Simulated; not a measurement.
Values are calculated unless marked as measured or tabulated.
Correlation energies from several functionals, in hartree. Species: K4+ [Ne] 3s2 3p3; Rb [Kr] 5s1; Bi [Hg] 6p3; Cm+ [Rn] 5f7 7s2. Code: a radial shooting solver on a logarithmic mesh with Libxc functionals. Model: non-relativistic Kohn-Sham, LDA (Slater exchange, Perdew-Wang correlation), spin-polarised, spherical densities, point nucleus. Every spin shell is full or empty, so the densities are truly spherical. Functionals are evaluated on that one density, not self-consistently.

functional,K4+,Rb,Bi,Cm+
PW92,-1.2614,-3.3448,-8.6279,-10.091
VWN5,-1.2680,-3.3599,-8.6632,-10.131
PZ,-1.2545,-3.3428,-8.6341,-10.095
Chachiyo,-1.2368,-3.2971,-8.5334,-9.9795
PBE,-0.57239,-1.7976,-5.0904,-6.0107
LYP,-0.63306,-1.7835,-4.4773,-5.1901
P86,-0.65841,-2.0484,-5.7209,-6.7462
AM05,-1.1447,-3.0920,-8.1364,-9.5431
TPSS,-0.57878,-1.7994,-5.0859,-6.0087
SCAN,-0.57427,-1.7996,-5.1244,-6.0851
r2SCAN,-0.58006,-1.8146,-5.1422,-6.0962
Tao-Mo,-0.52678,-1.7182,-4.9753,-5.8953

Time and hardware: 4 timed runs behind this took 0.13 to 0.37 s of wall time each, on one thread (processor not recorded).
